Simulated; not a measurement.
Reactions of CH$_{8}$OSi$_{3}$ (`[SiH3][SiH]1CO[SiH2]1`).

Calculated with an electronic-structure code (gas phase, PBE0-D4/def2-TZVP geometries, no zero-point term in ΔE). CCSD(T)/CBS adds triple-zeta CCSD(T) − MP2 to the extrapolated MP2 energy (def2 sets, frozen cores). This one scheme is used for every species. For Ga outer-core shells are correlated without core-valence functions, which leaves a few kJ/mol of doubt a bond. Scalar relativity is left out up to krypton. Each species was taken in one conformer, which may not be the lowest. Close contacts that the SMILES don't draw, and that count in the energies: Cl···B 2.15 Å in `BC(F)Cl`; H···Al 2.01 Å in `[AlH2][SiH2][SiH2][SiH3]`.

Question: Order these by ΔE at CCSD(T)/CBS, lowest first. (An estimate is asked.)
A. `[SiH3][SiH]1CO[SiH2]1` + `BC(F)Cl` → `BC(F)[SiH3]` + `Cl[SiH]1CO[SiH2]1`
B. `[SiH3][SiH]1CO[SiH2]1` + `[AlH2][SiH2][SiH3]` → `[AlH2][SiH2][SiH2][SiH3]` + `C1O[SiH2][SiH2]1`
C. `[SiH3][SiH]1CO[SiH2]1` → `C[SiH]1[SiH2]O[SiH2]1`
D. `[SiH3][SiH]1CO[SiH2]1` + `[OH][Ga]([OH])[SH]` → `[OH][Ga]([SH])[O][SiH3]` + `C1O[SiH2][SiH2]1`
E. `[SiH3][SiH]1CO[SiH2]1` + ethanol → `CCO[SiH3]` + `C1O[SiH2][SiH2]1`
F. `[SiH3][SiH]1CO[SiH2]1` → `C1O[SiH2][SiH2]1` + `[SiH2]`
G. `[SiH3][SiH]1CO[SiH2]1` + `COCN` → `C1O[SiH2][SiH2]1` + `COC(N)[SiH3]`
H. `[SiH3][SiH]1CO[SiH2]1` → `OC[SiH]1[SiH2][SiH2]1`

Answer: C (-51.0 kcal/mol), A (-30.6 kcal/mol), D (-21.6 kcal/mol), E (-18.8 kcal/mol), B (-2.2 kcal/mol), G (+9.5 kcal/mol), H (+31.6 kcal/mol), F (+58.7 kcal/mol).

Largest T1 diagnostic: 0.014, for `[SiH2]`.

Wall times of runs on species here (3 to 14 atoms): PBE0-D4/def2-TZVP relaxation (16 runs), 1.3 s to 2.3 min each; PBE0-D4/def2-TZVP vibrational analysis (10 runs), 0.9 s to 4 min each. They ran on 2 to 4 threads of various AMD EPYC, Arm Neoverse and Intel Xeon processors (where recorded). Some hosts were shared with other jobs. The program was a development build.
